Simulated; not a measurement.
Trend from Rf+ to Hs+: ionisation energy by Delta-SCF between NIST ground configurations, and size. All-electron calculation, scalar-relativistic Kohn-Sham, PBE, spin-polarised, spherical densities, finite nucleus; open shells are filled with parallel spins first (spin-orbit coupling, left out, can overturn this in heavy ions); Fermi nuclear charge, rms radius of each element as measured or else 0.836 A^(1/3) + 0.57 fm. Program: a radial shooting solver on a logarithmic mesh with Libxc functionals.

| species | configuration | configuration of the ion | IE (eV) | NIST (eV) | kind | -e(HOMO) (eV) | outermost | <r> outermost (bohr) |
|---|---|---|---|---|---|---|---|---|
| Rf+ | [Rn] 5f14 6d1 7s2 | [Rn] 5f14 7s2 | 13.851 | 14.35 | theory | 9.660 (6d) | 7s | 3.05 |
| Db+ | [Rn] 5f14 6d2 7s2 | [Rn] 5f14 6d2 7s1 | 16.067 | 14 | theory | 11.150 (6d) | 7s | 2.93 |
| Sg+ | [Rn] 5f14 6d3 7s2 | [Rn] 5f14 6d3 7s1 | 16.686 | 17.1 | semi-emp. | 12.561 (6d) | 7s | 2.84 |
| Bh+ | [Rn] 5f14 6d4 7s2 | [Rn] 5f14 6d4 7s1 | 17.260 | 17.5 | semi-emp. | 13.739 (7s) | 7s | 2.75 |
| Hs+ | [Rn] 5f14 6d5 7s2 | [Rn] 5f14 6d5 7s1 | 17.803 | 18.2 | semi-emp. | 14.176 (7s) | 7s | 2.67 |

Reference values: NIST Atomic Spectra Database (exp. = measured, semi-emp. = semi-empirical, theory = theoretical value adopted there). Open shells are spherical and high-spin; term and fine-structure splittings are not resolved. Spin-orbit splitting is averaged out at the scalar-relativistic level.

Timing: 10 timed runs behind this needed 0.35 to 0.39 s of wall time each (median 0.37 s), on one thread (processor not recorded).
